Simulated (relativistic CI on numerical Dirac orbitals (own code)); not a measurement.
Radial Dirac CI calculation of No III.

Command:

```sh
python run_levels.py task.json out
```

Input:

```
atom No  Z=102  charge=2  electrons=100
nucleus A=259  rms_radius_fm=5.8989
hamiltonian dirac-coulomb  breit=on  qed=on  c_scale=1
orbitals kli  potential=per-configuration
slater_scale 1
correlation none
mixing on
grid step=0.0125 r_max=86.5
scf mixing=0.4 start=green max_iterations=150 tolerance=2e-08 node_fill=0.05
configurations
  [Rn] 5f14
end
```

Output:

```
SCF 1: [Rn] 5f14
 iter      energy (Ha)   residual   last orbital (Ha)
    1    -36673.361834   3.31e+00     -3.54415
    2    -36735.283726   1.20e+00     -1.98716
    3    -36739.146343   4.87e-01     -1.70381
    4    -36739.893486   2.62e-01     -1.70072
    5    -36740.076859   8.08e-02     -1.64685
    6    -36740.077002   2.90e-02     -1.61778
    7    -36740.083343   1.52e-02     -1.62290
    8    -36740.087894   8.74e-04     -1.62905
    9    -36740.087829   5.52e-04     -1.62901
   10    -36740.087722   1.87e-05     -1.62879
   11    -36740.087718   4.09e-06     -1.62878
   12    -36740.087717   8.87e-07     -1.62878
   13    -36740.087717   5.51e-08     -1.62878
   14    -36740.087717   2.02e-09     -1.62878
orbital energies (Ha): 5p3/2 -10.9360  5d3/2 -6.5175  5d5/2 -5.9325  5f5/2 -1.0834  5f7/2 -0.9989  6s -3.1539  6p1/2 -2.2435  6p3/2 -1.6288
configuration averages (Ha): Dirac-Coulomb, Breit, QED
  6p6                         -36740.087717   55.220324   39.652538
levels: no., configuration, term, J, E (cm-1), weight
   1 6p6                    1S   0                0.0  1.00
lowest total energy -36645.214856 Ha
end: converged
```
